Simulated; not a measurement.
Reaction (formal exchange of groups at a B–S bond): `B[S][AlH2]` + `CCCF` → `BC(F)CC` + `[AlH2][SH]`

Isolated molecules relaxed with PBE0-D4/def2-TZVP; ΔE leaves out vibrations. CCSD(T)/CBS is the MP2 limit (def2-TZVPP, def2-QZVPP) plus CCSD(T) − MP2 in def2-TZVPP, frozen cores. This one scheme is used for every species. One conformer a species, not always the lowest.

`B[S][AlH2]`:

Z-matrix (Å, degrees):
```
B
S 1 1.787
H 1 1.193 2 117.2
H 1 1.194 2 121.5 3 180.0
Al 2 2.205 1 99.5 3 180.0
H 5 1.580 2 116.4 1 180.0
H 5 1.578 2 119.3 1 0.0
```

`CCCF`:

Cartesian coordinates in Å:
```
C 1.070 -0.189 -0.691
C 0.171 0.509 0.314
C -1.194 -0.121 0.426
F -1.087 -1.428 0.878
H 1.214 -1.236 -0.422
H 2.052 0.285 -0.738
H 0.636 -0.158 -1.695
H 0.636 0.512 1.305
H 0.026 1.559 0.034
H -1.698 -0.153 -0.547
H -1.827 0.420 1.136
```

`BC(F)CC`:

Cartesian coordinates in Å:
```
B -1.068 -1.475 0.179
C 0.308 -0.839 0.524
F 0.791 -1.255 1.768
C 0.375 0.686 0.472
C 0.223 1.255 -0.928
H -1.590 -2.250 0.920
H -1.588 -1.196 -0.861
H 1.019 -1.226 -0.231
H -0.382 1.108 1.141
H 1.346 0.972 0.889
H 0.983 0.851 -1.603
H -0.755 1.029 -1.358
H 0.337 2.340 -0.914
```

`[AlH2][SH]`:

Cartesian coordinates in Å:
```
Al -0.106 0.468 0.441
S -0.649 -1.101 -0.974
H -1.296 1.185 1.190
H 1.423 0.811 0.650
H 0.627 -1.363 -1.307
```

| species | SCS-MP2/def2-QZVPP energy (Eh) |
| --- | --- |
| `B[S][AlH2]` | -666.95275 |
| `CCCF` | -218.05746 |
| `BC(F)CC` | -243.40939 |
| `[AlH2][SH]` | -641.56482 |

**Question.** Work out ΔE.

**Answer.** ΔE = (-243.40939) + (-641.56482) − (-666.95275) − (-218.05746) = 0.03600 Eh = +22.6 kcal/mol. CCSD(T)/CBS gives +22.1 kcal/mol.

Largest T1 diagnostic among the species: 0.014.

In def2-TZVPP, CCSD(T) changes the Hartree–Fock value by +1.2 kcal/mol (the triples alone add +0.6 kcal/mol) and MP2 changes it by +2.4 kcal/mol.

Wall-clock times of runs on species here (5 to 13 atoms): PBE0-D4/def2-TZVPP single point (4 runs), 1.6 to 2.8 s each; MP2/def2-QZVPP single point (3 runs), 9.5 to 29 s each; CCSD(T)/def2-TZVPP single point (4 runs), 5.5 s to 3.4 min each; PBE0-D4/def2-TZVP vibrational analysis (3 runs), 32 to 71 s each. They ran on 2 to 4 threads of Arm Neoverse V1 or Intel Xeon Platinum 8175M (where recorded). Some hosts were shared with other jobs. The program was a development build.
